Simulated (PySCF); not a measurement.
CHAlFNO2, singlet, at a GFN2-xTB geometry (such geometries of metal compounds can be far from the true shape).

The PySCF input:
```python
from pyscf import gto, scf, dft, solvent

mol = gto.M(
    atom='''
Al   -0.02730060   -0.83826143    0.39221158
F    -1.48632784   -1.55279456    0.15282144
N     0.19648910    0.78527448   -0.29912443
C     0.11475895    1.84469120   -0.84125715
O     0.07862349    2.87773679   -1.35248887
O     1.13710647   -1.60871957    1.22800852
H     1.94204128   -1.84465675    1.66311314
''',
    basis='6-31g',
    verbose=3,
)

mf = dft.RKS(mol)
mf.xc = 'm062x'
mf = mf.PCM()
mf.with_solvent.method = 'IEF-PCM'
mf.with_solvent.eps = 32.613
mf.kernel()
```

### Question
What does this run give for the HOMO energy, number of basis functions, Mulliken (on the basis functions themselves) charges in atom order, dipole moment, HOMO-LUMO gap?

### Answer

```yaml
HOMO energy: -9.96 eV
number_of_basis_functions: 60
Mulliken (on the basis functions themselves) charges in atom order: Al1 1.71, F2 -0.57, N3 -0.62, C4 0.40, O5 -0.38, O6 -1.01, H7 0.47
dipole_moment: 3.81 D
HOMO-LUMO gap: 10.35 eV
```
